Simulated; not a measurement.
Cd4+, 44 electrons, occupied as [Kr] 4d8. Method: Dirac Kohn-Sham, BP86, spin-unpolarised, spherical densities, point nucleus; open shells fill j = l - 1/2 first; computed with a radial shooting solver on a logarithmic mesh with Libxc functionals.

Spin-orbit splittings of the eigenvalues, e(l+1/2) - e(l-1/2), with zeta = 2 splitting/(2l+1) and mean radii in bohr:

| shell | occ. | splitting (eV) | zeta (eV) | <r> j=l-1/2 | <r> j=l+1/2 |
|---|---|---|---|---|---|
| 2p | 6 | 192.6 | 128.4 | 0.1112 | 0.1164 |
| 3p | 6 | 34.40 | 22.93 | 0.3493 | 0.3603 |
| 3d | 10 | 6.992 | 2.797 | 0.3325 | 0.3360 |
| 4p | 6 | 6.029 | 4.019 | 0.9242 | 0.9524 |
| 4d | 8 | 0.8319 | 0.3328 | 1.145 | 1.156 |
| 5p | 0 | 0.9239 | 0.6159 | 2.381 | 2.440 |

Cost: the calculation behind this took 0.17 s of wall time on one thread of Arm Neoverse N1. The host was shared with other jobs, which can slow a run.
